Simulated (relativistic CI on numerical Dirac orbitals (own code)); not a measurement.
## Calculated levels, Po⁵⁹⁺

Computed by Dirac-Coulomb-Breit CI, separate exchange-only KLI orbitals for each configuration, model QED, unscaled Slater integrals (own radial code, finite nucleus).

CI space (outside the closed core [Ne]): 3s²3p⁶3d⁷, 3s²3p⁵3d⁸, 3s²3p⁴3d⁹, 3s3p⁶3d⁸, 3p⁶3d⁹, 3s3p⁵3d⁹, 3s²3p⁶3d⁶4s, 3s²3p⁶3d⁶4p, 3s²3p⁴3d⁸4s, 3s²3p⁶3d⁶4d, 3s²3p⁴3d⁸4p, 3s²3p⁵3d⁷4s, 3s²3p⁶3d⁶4f, 3s²3p⁵3d⁷4p, 3s²3p⁶3d⁵4s², 3s3p⁶3d⁷4s. Levels of other configurations are missing.

The lowest level is 3s²3p⁶3d⁷ ⁴F9/2, with 55 % of that term; Hund's rules for 3s²3p⁶3d⁷ give ⁴F with J = 9/2, in agreement.

| No. | Configuration | Term | J | E (Ry) | % | Landé g | jj configuration (%) |
| --- | --- | --- | --- | --- | --- | --- | --- |
| 1 | 3s²3p⁶3d⁷ | ⁴F | 9/2 | 0.0000 | 55 | 1.205 | 3d5/2^3 (99) |
| 2 | 3s²3p⁶3d⁷ | ²P | 3/2 | 1.1317 | 49 | 1.199 | 3d5/2^3 (99) |
| 3 | 3s²3p⁶3d⁷ | ²D | 5/2 | 1.8019 | 52 | 1.204 | 3d5/2^3 (99) |
| 4 | 3s²3p⁶3d⁷ | ⁴F | 7/2 | 9.0242 | 83 | 1.165 | 3d3/2^3 3d5/2^4 (100) |
| 5 | 3s²3p⁶3d⁷ | ⁴F | 9/2 | 9.5732 | 39 | 1.108 | 3d3/2^3 3d5/2^4 (99) |
| 6 | 3s²3p⁶3d⁷ | ⁴P | 3/2 | 9.9127 | 37 | 1.030 | 3d3/2^3 3d5/2^4 (100) |
| 7 | 3s²3p⁶3d⁷ | ⁴P | 5/2 | 10.1234 | 56 | 1.365 | 3d3/2^3 3d5/2^4 (99) |
| 8 | 3s²3p⁶3d⁷ | ²P | 1/2 | 10.1960 | 51 | 1.633 | 3d3/2^3 3d5/2^4 (100) |
| 9 | 3s²3p⁶3d⁷ | ²H | 11/2 | 10.2999 | 100 | 1.076 | 3d3/2^3 3d5/2^4 (100) |
| 10 | 3s²3p⁶3d⁷ | ²F | 7/2 | 10.9740 | 59 | 1.035 | 3d3/2^3 3d5/2^4 (99) |
| 11 | 3s²3p⁶3d⁷ | ²F | 5/2 | 11.3227 | 59 | 1.009 | 3d3/2^3 3d5/2^4 (99) |
| 12 | 3s²3p⁶3d⁷ | ²D | 3/2 | 12.9644 | 89 | 0.808 | 3d3/2^3 3d5/2^4 (99) |
| 13 | 3s²3p⁶3d⁷ | ⁴F | 5/2 | 18.6452 | 67 | 1.078 | 3d3/2^2 3d5/2^5 (99) |
| 14 | 3s²3p⁶3d⁷ | ⁴P | 3/2 | 19.0353 | 38 | 1.132 | 3d3/2^2 3d5/2^5 (99) |
| 15 | 3s²3p⁶3d⁷ | ²H | 9/2 | 19.3996 | 57 | 0.995 | 3d3/2^2 3d5/2^5 (100) |
| 16 | 3s²3p⁶3d⁷ | ⁴P | 1/2 | 19.5168 | 51 | 1.675 | 3d3/2^2 3d5/2^5 (100) |
| 17 | 3s²3p⁶3d⁷ | ²G | 7/2 | 19.6353 | 46 | 1.024 | 3d3/2^2 3d5/2^5 (99) |
| 18 | 3s²3p⁶3d⁷ | ²D | 5/2 | 21.8534 | 66 | 1.154 | 3d3/2^2 3d5/2^5 (99) |
| 19 | 3s²3p⁶3d⁷ | ²D | 3/2 | 28.8254 | 50 | 0.819 | 3d3/2 3d5/2^6 (99) |
| 20 | 3s²3p⁵3d⁸ | ⁴G° | 11/2 | 38.9186 | 88 | 1.236 | 3p3/2^3 3d5/2^4 (99) |
| 21 | 3s²3p⁵3d⁸ | ²D° | 5/2 | 39.9557 | 56 | 1.190 | 3p3/2^3 3d5/2^4 (99) |
| 22 | 3s²3p⁵3d⁸ | ²F° | 7/2 | 40.0706 | 54 | 1.223 | 3p3/2^3 3d5/2^4 (99) |
| 23 | 3s²3p⁵3d⁸ | ⁴F° | 9/2 | 40.5959 | 57 | 1.213 | 3p3/2^3 3d5/2^4 (100) |
| 24 | 3s²3p⁵3d⁸ | ²P° | 1/2 | 41.6629 | 53 | 1.190 | 3p3/2^3 3d5/2^4 (99) |
| 25 | 3s²3p⁵3d⁸ | ⁴D° | 7/2 | 42.8587 | 45 | 1.242 | 3p3/2^3 3d5/2^4 (97) |
| 26 | 3s²3p⁵3d⁸ | ²P° | 3/2 | 42.9325 | 57 | 1.257 | 3p3/2^3 3d5/2^4 (99) |
| 27 | 3s²3p⁵3d⁸ | ²D° | 5/2 | 43.0901 | 56 | 1.172 | 3p3/2^3 3d5/2^4 (99) |
| 28 | 3s²3p⁵3d⁸ | ²P° | 3/2 | 43.8551 | 43 | 1.264 | 3p3/2^3 3d5/2^4 (97) |
| 29 | 3s²3p⁵3d⁸ | ⁴G° | 9/2 | 48.6551 | 65 | 1.150 | 3p3/2^3 3d3/2^3 3d5/2^5 (100) |
| 30 | 3s²3p⁵3d⁸ | ⁴F° | 7/2 | 49.1469 | 33 | 1.220 | 3p3/2^3 3d3/2^3 3d5/2^5 (100) |
| 31 | 3s²3p⁵3d⁸ | ⁴P° | 5/2 | 50.1522 | 50 | 1.344 | 3p3/2^3 3d3/2^3 3d5/2^5 (99) |
| 32 | 3s²3p⁵3d⁸ | ⁴D° | 5/2 | 50.2142 | 47 | 1.116 | 3p3/2^3 3d3/2^3 3d5/2^5 (99) |
| 33 | 3s²3p⁵3d⁸ | ²D° | 3/2 | 50.2162 | 46 | 1.008 | 3p3/2^3 3d3/2^3 3d5/2^5 (98) |
| 34 | 3s²3p⁵3d⁸ | ²S° | 1/2 | 50.3267 | 34 | 1.381 | 3p3/2^3 3d3/2^3 3d5/2^5 (99) |
| 35 | 3s²3p⁵3d⁸ | ²H° | 11/2 | 50.4704 | 88 | 1.096 | 3p3/2^3 3d3/2^3 3d5/2^5 (99) |
| 36 | 3s²3p⁵3d⁸ | ²G° | 7/2 | 50.8096 | 51 | 1.030 | 3p3/2^3 3d3/2^3 3d5/2^5 (99) |
| 37 | 3s²3p⁵3d⁸ | ⁴D° | 5/2 | 51.5182 | 38 | 1.172 | 3p3/2^3 3d3/2^3 3d5/2^5 (96) |
| 38 | 3s²3p⁵3d⁸ | ²G° | 7/2 | 51.9319 | 35 | 1.105 | 3p3/2^3 3d3/2^3 3d5/2^5 (95) |
| 39 | 3s²3p⁵3d⁸ | ⁴S° | 3/2 | 52.0326 | 42 | 1.499 | 3p3/2^3 3d3/2^3 3d5/2^5 (98) |
| 40 | 3s²3p⁵3d⁸ | ²G° | 9/2 | 52.1488 | 62 | 1.084 | 3p3/2^3 3d3/2^3 3d5/2^5 (99) |
| 41 | 3s²3p⁵3d⁸ | ²D° | 3/2 | 52.9940 | 54 | 0.970 | 3p3/2^3 3d3/2^3 3d5/2^5 (97) |
| 42 | 3s²3p⁵3d⁸ | ²F° | 5/2 | 53.2633 | 75 | 0.931 | 3p3/2^3 3d3/2^3 3d5/2^5 (99) |
| 43 | 3s²3p⁵3d⁸ | ²P° | 1/2 | 53.2850 | 61 | 0.631 | 3p3/2^3 3d3/2^3 3d5/2^5 (97) |
| 44 | 3s²3p⁵3d⁸ | ⁴D° | 3/2 | 59.5372 | 30 | 0.956 | 3p3/2^3 3d3/2^2 3d5/2^6 (99) |
| 45 | 3s²3p⁵3d⁸ | ²G° | 7/2 | 60.2672 | 37 | 0.998 | 3p3/2^3 3d3/2^2 3d5/2^6 (97) |

Energies count from the lowest computed level; ° marks odd parity. Filled j subshells are mostly left out of the jj labels.

The mean weight of the leading LS term, summed over parents, in these 45 levels is 55 %, and that of the leading jj configuration (from the same eigenvectors) 99 %, so the LS labels are nominal.

At this charge energies of transitions that change n are usually good to better than 1 %, and those within a shell (Δn = 0) to a few per cent.

LS names give the leading component of a level, which can be under half, so a name can repeat, a term be missing and a line seem to break the LS rules.

The run behind this needed 2.7 s (wall time) on one thread (processor not recorded).
